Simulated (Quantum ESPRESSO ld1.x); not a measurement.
Q: Pa III, configuration [Rn] 5f2 6d1. Method: Dirac Kohn-Sham, BLYP, spin-unpolarised, spherical densities, point nucleus; open shells fill j = l - 1/2 first; computed with ld1.x of Quantum ESPRESSO 7.5. Some entries of the table are withheld. Estimate them.

orbital  occ.  eigenvalue (eV)  r(max) (bohr)
1s1/2       2      -112815.632       0.008271
2s1/2       2       -20990.768        0.04933
2p1/2       2       -20229.434            (1)
2p3/2       4       -16600.918            (2)
3s1/2       2        -5286.539         0.1392
3p1/2       2        -4941.690         0.1289
3p3/2       4        -4108.087         0.1465
3d3/2       4        -3561.712         0.1128
3d5/2       6        -3391.706         0.1174
4s1/2       2        -1345.411         0.3100
4p1/2       2              (3)         0.3062
4p3/2       4              (4)         0.3404
4d3/2       4         -728.378            (5)
4d5/2       6         -688.546            (6)
4f5/2       6         -365.099         0.2887
4f7/2       8         -354.832         0.2930
5s1/2       2         -305.528         0.6470
5p1/2       2         -246.173         0.6670
5p3/2       4         -195.841         0.7390
5d3/2       4         -109.280         0.8027
5d5/2       6         -101.872         0.8267
6s1/2       2          -57.875          1.386
6p1/2       2          -40.926            (7)
6p3/2       4          -32.705            (8)
5f5/2       2          -14.920          1.105
5f7/2       0          -14.206          1.128
6d3/2       1          -14.194          2.319
6d5/2       0          -13.575          2.413

A: 
(1) 2p1/2 r(max) (bohr): 0.03531
(2) 2p3/2 r(max) (bohr): 0.04412
(3) 4p1/2 eigenvalue (eV): -1190.809
(4) 4p3/2 eigenvalue (eV): -974.706
(5) 4d3/2 r(max) (bohr): 0.3284
(6) 4d5/2 r(max) (bohr): 0.3383
(7) 6p1/2 r(max) (bohr): 1.517
(8) 6p3/2 r(max) (bohr): 1.710

Time and hardware: the calculation behind this took 1.7 s on one thread (processor not recorded).
